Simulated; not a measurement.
The francium ion Fr16+, configuration [Xe] 4f14 5d3. All-electron calculation, scalar-relativistic Kohn-Sham, exchange-only LDA, spin-polarised, spherical densities, point nucleus; open shells are filled with parallel spins first (spin-orbit coupling, left out, can overturn this in heavy ions). Program: a radial shooting solver on a logarithmic mesh with Libxc functionals.

Normalised radial functions P(r) = r R(r), r in bohr:

```
   r/bohr * 5s down (the largest magnitude, 1.41, reaches the edge; | marks zero)
 0.001298                             |  *
 0.001703                             |  *
 0.002236                             |   *
 0.002911                             |   *
 0.003821                             |    *
 0.005016                             |    *
 0.006531                             |    *
 0.008573                             |    *
  0.01125                             |  *
  0.01477                             |*
  0.01923                            *|
  0.02525                        *    |
  0.03314                      *      |
  0.04315                     *       |
  0.05664                        *    |
  0.07434                             | *
  0.09758                             |        *
   0.1271                             |          *
   0.1668                             |  *
   0.2189                   *         |
    0.285             *               |
   0.3741                       *     |
   0.4911                             |             *
   0.6446                             |                          *
   0.8394                             |                       *
    1.102                             |           *
    1.446                             |  *
    1.883                             *
    2.472                             *
```

5s down: eigenvalue -511.42 eV, 4 radial nodes at r = 0.0170, 0.0691, 0.179, 0.408 bohr, <r> = 0.722 bohr, 90 % of the charge inside 1.01 bohr.

The calculation behind this took 0.3 s of wall time on one thread (processor not recorded).
